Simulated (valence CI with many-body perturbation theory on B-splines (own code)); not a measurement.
**No XXIX: E2, M1 decay**

Level of theory: relativistic CI+MBPT: six valence electrons over a frozen Dirac-Fock core [Xe] 4f14, radial functions for each j: 7 s, 7 p, 8 d, 6 f, 4 g, 1 h, with the one-electron correlation potential Σ1, the two-electron term Σ2, the three-electron term Σ3, Breit, model QED; selected CI, second order for the rest, scaled by the run's own slope (own B-spline code, finite nucleus).

The last digits are not significant, and no measured levels were compared; by estimate large intervals hold to a few tenths of a per cent, small ones and those within an open d or f shell to about a per cent. Not all symmetries were solved, so the list stops early. Among the levels kept, up to 510 cm⁻¹ of a level comes from second order outside the variational space, and about a tenth of that is noise between levels of different J, which matters for small intervals. Only levels of the ground parity were solved; by the run's estimate the other parity begins above the list, which can be wrong where configurations are misplaced.

Lines 1 to 7 of 7 in falling wavelength, among levels below 21.336 eV, chosen from the decays that carry over 1 % of a level's rate. Wavelengths and rates use the calculated energies. Electric multipoles are in the length gauge, E1 and E2 with the static RPA response of the core. Weak lines are less certain than strong ones. Lines between different terms over intervals too small for the method are left out, as are lines whose strength nearly cancels.

Levels are named by their leading jj configuration (3d3/2^4 stands for four electrons in 3d with j = 3/2), which in mixed levels can hold well under half, so a name can repeat and another be missing.

```
λ vac (nm)                  Upper                  Lower  Type   A (s⁻¹)  Branch %
     655.4  (5d3/2^4 5d5/2^2) J=2  (5d3/2^4 5d5/2^2) J=4    E2  3.00e-03     100.0
     257.7  (5d3/2^4 5d5/2^2) J=0  (5d3/2^4 5d5/2^2) J=2    E2  1.20e+00     100.0
     94.05  (5d3/2^3 5d5/2^3) J=1  (5d3/2^4 5d5/2^2) J=0    M1  1.08e+04      10.8
     74.05  (5d3/2^3 5d5/2^3) J=3  (5d3/2^4 5d5/2^2) J=2    M1  2.30e+04      26.2
     68.90  (5d3/2^3 5d5/2^3) J=1  (5d3/2^4 5d5/2^2) J=2    M1  8.90e+04      89.1
     66.53  (5d3/2^3 5d5/2^3) J=3  (5d3/2^4 5d5/2^2) J=4    M1  6.46e+04      73.7
     64.97  (5d3/2^3 5d5/2^3) J=4  (5d3/2^4 5d5/2^2) J=4    M1  8.01e+04     100.0
```

Time and hardware: the calculation behind this took 36 min of wall time on one thread of Intel Xeon at 2.3 GHz. The host was shared with other jobs, which can slow a run.
